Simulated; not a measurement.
Cost and error against full CI for [SH2]+ (multiplicity 2, 28 basis functions): one start relaxed (with any descent from a saddle) and its vibrations computed at each level with the program in cc-pVDZ; correlated levels with the program's default frozen cores. Costs are ratios of processor time on one shared machine, given to one figure, and levels within a factor of 2 count as equal; they include the program's searches for a lower electronic state, finite-difference vibrations and, for the cheapest levels, a share of start-up time; FCI started from a pre-relaxed geometry, so its cost is a lower bound. The cheapest run took about 7 core-seconds; the ratios of the correlated levels grow steeply with the size of the molecule.

End geometry at FCI (unrestricted):

```xyz
3

S     -0.4984     0.0000     0.0000
H      0.4429     0.0000     0.9984
H      0.4429     0.0000    -0.9984
```
Charge +1, spin multiplicity 2.

```json
[
 {"level": "HF", "relative cost": "1", "geometry steps": "11"},
 {"level": "MP2", "relative cost": "2", "geometry steps": "12"},
 {"level": "PBE", "relative cost": "2", "geometry steps": "12"},
 {"level": "CCSD(T)", "relative cost": "5", "geometry steps": "12"},
 {"level": "FCI", "relative cost": "300", "geometry steps": "10"}
]
```

Q: With a budget of 3 times the cheapest level, which comes closest to FCI in the wavenumbers?

A: MP2, 52 cm⁻¹ away on average. MP2, PBE, HF fit the budget; CCSD(T), FCI does not.

| level | relative cost | geometry steps | largest bond-length error (Å) | mean absolute wavenumber error, modes matched by rank (cm⁻¹) |
|---|---|---|---|---|
| HF | 1 | 11 | 0.018 | 135 |
| MP2 | 2 | 12 | 0.007 | 52 |
| PBE | 2 | 12 | 0.016 | 98 |
| CCSD(T) | 5 | 12 | 0.001 | 4 |
| FCI | 300 | 10 | zero by definition | zero by definition |

Full CI is exact within this basis and frozen core, and small bases are far from the limit.

FCI: Full CI is exact only within this basis and frozen core, and gives the lowest state of the symmetry of its starting determinant.
